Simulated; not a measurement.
Calculated with an electronic-structure code (gas phase, PBE0-D4/def2-TZVP geometries, no zero-point term in ΔE). CCSD(T)/CBS adds triple-zeta CCSD(T) − MP2 to the extrapolated MP2 energy (def2 sets, frozen cores). Functionals use def2-TZVPP. B3LYP here is the variant with VWN-RPA as its local correlation; programs differ in this. Scalar relativity is left out up to krypton. Each species was taken in one conformer, which may not be the lowest.

Consider the ligand exchange at the Si–C bond: `O[SiH2][CH2][ZnH]` + `[NH2][ZnH]` → `O[SiH2][NH][ZnH]` + `[CH3][ZnH]`.

```csv
level,ΔE (kJ/mol),difference from CCSD(T)/CBS
PBE-D4,-55.3,9.0
r2SCAN-D4,-63.4,0.9
PBE0-D4,-59.5,4.8
B3LYP-D4,-64.7,-0.4
ωB97X-V,-63.4,0.9
ωB97M-V,-63.1,1.2
B2PLYP,-65.9,-1.6
PBE,-55.5,8.8
r2SCAN,-63.5,0.8
PBE0,-59.7,4.6
B3LYP,-65.0,-0.7
HF/def2-TZVPP,-76.9,-12.6
MP2/def2-TZVPP,-65.2,-0.9
SCS-MP2/def2-TZVPP,-67.7,-3.4
CCSD/def2-TZVPP,-66.8,-2.5
CCSD(T)/def2-TZVPP,-65.3,-1.0
HF/def2-QZVPP,-77.6,-13.3
MP2/def2-QZVPP,-64.9,-0.6
SCS-MP2/def2-QZVPP,-67.3,-3.0
HF/CBS(def2),-77.7,-13.4
MP2/CBS(def2),-64.2,0.1
CCSD/CBS(def2),-65.8,-1.5
CCSD(T)/CBS,-64.3,0
```

Largest T1 diagnostic among the species: 0.016.

In def2-TZVPP, CCSD(T) changes the Hartree–Fock value by +11.6 kJ/mol (the triples alone add +1.5 kJ/mol) and MP2 changes it by +11.7 kJ/mol. From PBE to PBE0 (25 % exact exchange), in def2-TZVPP and without D4, ΔE moves by −4.2 kJ/mol.

CCSD(T)/CBS has its own doubt, a few kJ/mol, so smaller differences from it don't rank the levels.

Wall times of runs on species here (5 to 10 atoms): PBE-D4/def2-TZVPP single point (4 runs), 0.9 to 3.5 s each; B3LYP-D4/def2-TZVPP single point (4 runs), 1.4 to 6.5 s each; wB97X-V/def2-TZVPP single point (4 runs), 2.5 to 10 s each; PBE0-D4/def2-TZVP vibrational analysis (2 runs), 20 to 24 s each. They ran on 2 to 4 threads of Arm Neoverse V1 or Arm Neoverse V2 (where recorded). Some hosts were shared, so the times are rough. The program was a development build.
